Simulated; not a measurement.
One start relaxed at several levels (unnamed code in def2-TZVP; the program runs unrestricted): cyclopentasilane, multiplicity 3.

```xyz
15

Si     0.8010     1.1990     1.3182
Si     1.8659    -0.5650     0.2793
Si     0.2415    -1.7107    -0.9984
Si    -1.7215    -0.4372    -0.8557
Si    -1.2199     1.5525     0.2684
H      0.5493     0.8356     2.7865
H      1.5952     2.4078     1.4796
H      2.5767    -1.4763     1.2050
H      2.9656    -0.0325    -0.5938
H      0.1020    -3.0652    -0.5415
H      0.7011    -1.8684    -2.4148
H     -2.7394    -1.1932    -0.1562
H     -2.3174    -0.2135    -2.2121
H     -1.0876     2.6478    -0.6895
H     -2.3126     1.9192     1.1252
```
Charge 0, spin multiplicity 3.

Bonds are judged by distance (1.2 times the sum of covalent radii, 1.32 for bridging hydrogen, 1.5 where pieces are held stiffly; atoms across a flat four-ring of two O, N, S or halogen bridges, and doubly bridged s-block atoms, are not joined).

The multiplicity alone is fixed; the levels may sit in different spatial states.

```tsv
level	first stationary point	lowering from it (kcal/mol)	final structure	point group	Si–Si bonds (Å)	Si–H bonds (Å)	lowest mode (cm⁻¹)	rough cost (core-s, shared machine)
PBE	minimum	0.0	[SiH2][SiH2][SiH2][SiH2][SiH2]	C1	2.333 to 2.354	1.498 to 1.504	20	2000
r2SCAN	minimum	0.0	[SiH2][SiH2][SiH2][SiH2][SiH2]	C1	2.323 to 2.345	1.487 to 1.493	29	3000
B3LYP (VWN5)	minimum	0.0	[SiH2][SiH2][SiH2][SiH2][SiH2]	C1	2.340 to 2.359	1.486 to 1.490	22	3000
PBE0	minimum	0.0	[SiH2][SiH2][SiH2][SiH2][SiH2]	C1	[?]	[?]	24	3000
```

Task: Estimate the withheld PBE0 entries.

Result: 
- PBE0, Si–Si bonds (Å): 2.325 to 2.346
- PBE0, Si–H bonds (Å): 1.488 to 1.493

PBE: At this level the state lies 67.4 kcal/mol above the end found at multiplicity 1.
PBE, B3LYP (VWN5), PBE0: At the end point <S²> = 2.01.
r2SCAN, B3LYP (VWN5): At this level the state lies 65.1 kcal/mol above the end found at multiplicity 1.
r2SCAN: At the end point <S²> = 2.02.
PBE0: At this level the state lies 68.1 kcal/mol above the end found at multiplicity 1.
